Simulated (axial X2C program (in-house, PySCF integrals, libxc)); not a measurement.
# Spin–orbit effects down a group: molecules with Na (ions), CCSD(T)

Computed with an in-house relativistic program for diatomic molecules, spin-free (one-electron X2C) or two-component (2c: spin–orbit coupling with atomic mean-field Coulomb and Gaunt terms, which also bring small scalar terms), in Dyall basis sets with cores contracted in-house; open shells are unrestricted.

Basis sets: At dyall-acv3z, Br dyall-acv3z, Cl dyall-av3z, F dyall-av3z, I dyall-acv3z, Na dyall-av3z. Frozen shells (counts by l): NaF⁻ Na 2s1p, F 1s, 9 electrons correlated; NaCl⁻ Cl 2s1p, Na 2s1p, 9 electrons correlated; NaBr⁻ Br 3s2p1d, Na 2s1p, 9 electrons correlated; NaI⁻ I 4s3p2d, Na 2s1p, 9 electrons correlated; NaAt⁻ At 5s4p3d1f, Na 2s1p, 9 electrons correlated. Coupled cluster in natural virtuals with an MP2 remainder. Where the outer core of a metal is frozen, bonds come out longer and ionisation energies lower.

| molecule | spin-free state | Re (Å) | ωe (cm⁻¹) | De (eV) | 2c state | Re 2c (Å) | ωe 2c (cm⁻¹) | De 2c (eV) |
| --- | --- | --- | --- | --- | --- | --- | --- | --- |
| NaF⁻ | M_S = 1/2, Λ = 0 | 2.021 | 431.1 | 2.08 | Ω = 1/2 | 2.021 | 431.0 | 2.08 |
| NaCl⁻ | M_S = 1/2, Λ = 0 | 2.524 | 265.4 | 1.34 | Ω = 1/2 | 2.524 | 265.3 | 1.34 |
| NaBr⁻ | M_S = 1/2, Λ = 0 | 2.696 | 209.4 | 1.16 | Ω = 1/2 | 2.697 | 209.1 | 1.16 |
| NaI⁻ | M_S = 1/2, Λ = 0 | 2.951 | 172.3 | 0.95 | Ω = 1/2 | 2.955 | 171.7 | 0.95 |
| NaAt⁻ | M_S = 1/2, Λ = 0 | 3.047 | 157.3 | 0.89 | Ω = 1/2 | 3.068 | 152.5 | 0.87 |

Fragments in 2c: Na + F-, Cl- + Na, Br- + Na, I- + Na, At- + Na. Each entry is the lowest single determinant of a limited PBE0 search at one distance. De goes to single-determinant-based atoms at the same level (for ions the charge split of lowest energy) and is withheld (n/a) where an atom does not fit its ground term or J level. Main or longest-lived isotopes.

Time and hardware: 10 timed runs behind this (inputs of 2 atoms) needed 16 to 51 s of wall time each (median 21 s), on one thread of Arm Neoverse V1 or Arm Neoverse V2 (where recorded). Some hosts were shared, so the times are rough.
